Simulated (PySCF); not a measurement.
H2BBrFN (SMILES NB(F)Br), singlet, at a GFN2-xTB geometry; B3LYP/6-31G, IEF-PCM(water) run with PySCF.

Starting point, a job that works:

PySCF was given this input:
```python
from pyscf import gto, scf, dft, solvent

mol = gto.M(
    atom='''
B     0.070744   -0.866117    0.291784
F    -0.859496   -1.746208   -0.049613
Br   -0.105163    0.905225   -0.324835
N     1.135316   -1.257021    1.080790
H     1.872140   -0.638675    1.373641
H     1.243091   -2.198594    1.417643
''',
    basis='6-31g',
    charge=0,
    spin=0,
    verbose=4,
)

mf = dft.RKS(mol)
mf.xc = 'b3lyp'
mf = mf.PCM()
mf.with_solvent.method = 'IEF-PCM'
mf.with_solvent.eps = 78.3553
mf.kernel()
```

It converges to -2754.56020 Eh.

Edit:
```diff
 mf.with_solvent.method = 'IEF-PCM'
-mf.with_solvent.eps = 78.3553
+mf.with_solvent.eps = 1.78
 mf.kernel()
```

**Question.** What happens when this is run?

**Answer.** The optical dielectric constant of water was typed for the static one. The run ends without an error, but with the wrong result: -2754.55445 Eh against -2754.56020 Eh for the correct input (3.61 kcal/mol).

Edit:
```diff
 mf.with_solvent.method = 'IEF-PCM'
-mf.with_solvent.eps = 78.3553
+mf.with_solvent.eps = 'water'
 mf.kernel()
```

**Question.** Predict the outcome of the edited job.

**Answer.** Eps was given the solvent's name. The program stops before any SCF cycle: `TypeError: unsupported operand type(s) for -: 'str' and 'float'`.
